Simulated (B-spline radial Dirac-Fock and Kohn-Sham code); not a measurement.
Method: relaxed Dirac-Fock hole states (ΔSCF) with Breit and QED corrections and a finite nucleus. Computed with a radial B-spline solver. No correlation.

Question: An atom or ion in its tabulated ground configuration has these computed binding energies (the last is its least bound level). Which is it?

```csv
level,binding energy (eV)
K,52621.5
L1,10692.1
L2,10260.1
L3,9563.1
M1,3904.3
M3,3559.5
"M4,5",3288.6
```

Answer: Gd⁴²⁺: Z = 64 with 22 electrons, [Ar] 3d4. The hydrogen-like estimate √(E/Ry) = 62.2 for the K level lies 1.8 below Z (screening lowers it, relativity raises it); the outermost level, at 3288.6 eV, fixes the charge.

Question: An atom or ion in its tabulated ground configuration has these computed binding energies (the last is its least bound level). Which is it?

```csv
level,binding energy (eV)
1s,129180.4
3p1/2,6865.5
3p3/2,5762.0
4f5/2,1368.2
4f7/2,1353.5
5s,1180.6
5p,1041.4
```

Answer: Cm³¹⁺: Z = 96 with 65 electrons, [Kr] 4d10 4f14 5s2 5p3. The hydrogen-like estimate √(E/Ry) = 97.4 for the K level lies 1.4 above Z (screening lowers it, relativity raises it); the outermost level, at 1041.4 eV, fixes the charge.

Question: An atom or ion in its tabulated ground configuration has these computed binding energies (the last is its least bound level). Which is it?

```tsv
level	binding energy (eV)
2s	16636.6
3p1/2	4696.1
3p3/2	4232.3
3d5/2	3664.0
4s	2007.9
4p3/2	1747.2
4f	1266.8
```

Answer: Tl³³⁺: Z = 81 with 48 electrons, [Kr] 4d10 4f2.
